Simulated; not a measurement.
A set of 12 reactions (ligand exchange), with CCSD(T)/CBS values in kJ/mol:

| reaction | ΔE |
| --- | --- |
| `F[SiH](F)S[SiH3]` + H–F → `F[SiH](F)F` + `[SiH3]S` | -87.6 |
| `[SiH3][SiH2]OBCl` + `BC(O)O` → `BC(O)OBCl` + `O[SiH2][SiH3]` | 15.0 |
| `F[CH]([SiH3])[AlH][SiH3]` + PH₃ → `[SiH3][AlH][PH2]` + `FC[SiH3]` | -60.7 |
| `[BH2][SnH2][C]#C` + `C1N[SiH2]1` → `BN1C[SiH2]1` + `C#[C][SnH3]` | -150.5 |
| `Cl[CH](Cl)[InH2]` + `[NH2][GaH][OH]` → `[OH][GaH][NH][InH2]` + `ClCCl` | -53.5 |
| `F[SiH2]N[SiH](F)F` + HBr → `F[SiH](F)Br` + `N[SiH2]F` | -15.7 |
| `BB[SiH2]C` + `N[SiH3]` → `BN[SiH3]` + `B[SiH2]C` | -126.7 |
| `O=C=N[SiH2]F` + `OC[SeH]` → `F[SiH2]OC[SeH]` + `N=C=O` | -9.3 |
| `[SiH3]Br` + `[OH][Al]([OH])[OH]` → `[OH][Al]([OH])[O][SiH3]` + HBr | -15.4 |
| `O=C[SiH2][SiH2][AlH2]` + `C=C[SiH2]S` → `C=C[SiH2][S][AlH2]` + `O=C[SiH2][SiH3]` | -113.6 |
| `Cl[SiH2][ZnH]` + `O[SiH2]O` → `O[SiH2]O[SiH2]Cl` + `[ZnH2]` | -100.8 |
| `CBC1=CB1` + H–F → `CBF` + `B1C=C1` | -95.0 |

Calculated with an electronic-structure code (gas phase, PBE0-D4/def2-TZVP geometries, no zero-point term in ΔE). CBS: MP2 limit from def2 TZ/QZ plus the TZ coupled-cluster correction, frozen cores. This one scheme is used for every species. DFT in def2-TZVPP. B3LYP here is the variant with VWN-RPA as its local correlation; programs differ in this. def2 core potentials past Kr. For Br, Ga, In, Se, Sn outer-core shells are correlated without core-valence functions, which leaves a few kJ/mol of doubt a bond. Scalar relativity is left out up to krypton. One conformer a species, not always the lowest. Close contacts that the SMILES don't draw, and that count in the energies: O···B 1.66 Å in `BC(O)O`; O···B 1.70 Å in `BC(O)OBCl`.

Task: Give the mean, mean absolute and largest difference (level minus CCSD(T)/CBS, kJ/mol) for: PBE-D4, r2SCAN-D4, PBE0-D4, ωB97X-V, B2PLYP, PBE, r2SCAN, PBE0, B3LYP, HF/def2-TZVPP, CCSD/def2-TZVPP, MP2/def2-QZVPP, SCS-MP2/def2-QZVPP, MP2/CBS(def2). (An estimate is asked.)

Result: Computed: 
| level | mean | mean absolute | largest |
| --- | --- | --- | --- |
| PBE-D4 | 6.9 | 9.2 | 20.5 |
| r2SCAN-D4 | 1.0 | 3.5 | 14.4 |
| PBE0-D4 | 4.3 | 6.6 | 12.8 |
| ωB97X-V | -0.7 | 2.6 | -8.7 |
| B2PLYP | -3.0 | 4.0 | -11.0 |
| PBE | 6.5 | 9.6 | 26.5 |
| r2SCAN | 0.8 | 4.3 | 14.3 |
| PBE0 | 3.9 | 7.0 | 18.2 |
| B3LYP | -1.4 | 6.0 | -14.8 |
| HF/def2-TZVPP | -9.3 | 11.8 | -29.7 |
| CCSD/def2-TZVPP | -2.6 | 4.6 | -10.1 |
| MP2/def2-QZVPP | -2.3 | 3.4 | -9.3 |
| SCS-MP2/def2-QZVPP | -4.0 | 4.4 | -9.5 |
| MP2/CBS(def2) | -1.4 | 3.8 | -10.6 |

The largest T1 diagnostic in the set is 0.018, for `N=C=O` (customary mark 0.02).

CCSD(T)/CBS is a level of theory with its own doubt, and the functionals carry their triple-zeta basis error, so these figures describe this set and don't rank the functionals.

Wall times of runs on species here (2 to 13 atoms): PBE-D4/def2-TZVPP single point (46 runs), 0.2 to 4 s each on 2 to 4 threads; r2SCAN-D4/def2-TZVPP single point (46 runs), 0.5 to 8 s each on 2 to 4 threads; wB97X-V/def2-TZVPP single point (46 runs), 0.4 to 13 s each on 2 to 4 threads; PBE0-D4/def2-TZVP relaxation (46 runs), 0.76 s to 2.9 min each on 2 to 4 threads, plus one NVIDIA H100 GPU for one of the runs; CCSD(T)/def2-QZVPP single point (11 runs), 0.75 s to 4.5 min each on 2 to 4 threads, plus one NVIDIA H100 GPU for 3 of the runs; PBE0-D4/def2-TZVP vibrational analysis (40 runs), 1.2 s to 3.6 min each on 2 to 4 threads. They ran on various AMD EPYC, Arm Neoverse and Intel Xeon processors (where recorded). Some hosts and some GPUs were shared with other jobs. The program was a development build.
